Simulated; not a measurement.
Species: Lr3+. Configuration: [Rn] 5f14. Calculated with a radial shooting solver on a logarithmic mesh with Libxc functionals: Dirac Kohn-Sham, Slater X-alpha with alpha = 0.944, spin-unpolarised, spherical densities, point nucleus.

Radial electron density D(r) = 4 pi r^2 rho(r):

```
   r/bohr * D(r) (the largest magnitude, 205, reaches the edge; | marks zero)
0.0006572 |      *
 0.000759 |        *
0.0008766 |         *
 0.001012 |           *
 0.001179 |             *
 0.001361 |                *
 0.001572 |                   *
 0.001815 |                     *
 0.002113 |                         *
 0.002441 |                            *
 0.002819 |                               *
 0.003255 |                                   *
  0.00379 |                                      *
 0.004377 |                                         *
 0.005054 |                                           *
 0.005837 |                                             *
 0.006795 |                                             *
 0.007848 |                                             *
 0.009063 |                                            *
  0.01047 |                                          *
  0.01219 |                                        *
  0.01407 |                                       *
  0.01625 |                                       *
  0.01877 |                                        *
  0.02185 |                                            *
  0.02524 |                                                *
  0.02914 |                                                    *
  0.03366 |                                                      *
  0.03918 |                                                     *
  0.04525 |                                                  *
  0.05226 |                                              *
  0.06036 |                                            *
  0.07026 |                                              *
  0.08115 |                                                  *
  0.09371 |                                                      *
   0.1082 |                                                     *
    0.126 |                                                *
   0.1455 |                                        *
    0.168 |                                    *
   0.1941 |                                     *
   0.2259 |                                        *
   0.2609 |                                        *
   0.3013 |                                 *
    0.348 |                        *
   0.4051 |                 *
   0.4679 |               *
   0.5404 |               *
   0.6241 |              *
   0.7265 |            *
    0.839 |         *
    0.969 |       *
    1.119 |     *
    1.303 |   *
    1.505 |  *
    1.738 | *
    2.007 |*
    2.336 *
    2.698 *
    3.116 *
    3.598 *
    4.189 *
    4.838 *
```

D(r) has 5 maxima, at r = 0.00691, 0.0353, 0.101, 0.241, 0.549 bohr, and minima at 0.0152, 0.0618, 0.175, 0.491 bohr, inside which lie 2.15, 10.68, 30.41, 63.80 electrons.

Time and hardware: the calculation behind this took 0.23 s of wall time on one thread (processor not recorded).
